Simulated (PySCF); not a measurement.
Al(Cl)(vinyl)(OH) (C₂H₄AlClO), SMILES C=[CH][Al]([OH])[Cl]. Heavy atoms are numbered as in [Al:1]([Cl:2])([CH:3]=[CH2:4])[OH:8]. Hydrogens are named by the atom that carries them.

The structure is a stationary point at r2SCAN-D4/def2-SVP. The structure was generated by enumeration; whether it is a known compound was not checked. The values are those of a single conformer.

Computed with ωB97X/def2-TZVP in PySCF.

ESP charges are fitted to the potential on shells at 1.4 to 2.0 van der Waals radii. Atomic charges (e), one atom of each kind:

```tsv
atom	meta-Löwdin	IAO	ESP fit	Löwdin
Al1	1.02	1.16	0.83	-0.25
Cl2	-0.36	-0.38	-0.32	0.27
C3 (CH)	-0.41	-0.52	-0.35	-0.31
C4 (CH2)	-0.18	-0.24	-0.27	-0.18
H on C3	0.12	0.15	0.13	0.15
H on C4	0.12	0.15	0.16	0.12
O8 (OH)	-0.78	-0.83	-0.73	-0.12
H on O8	0.35	0.37	0.39	0.18
```
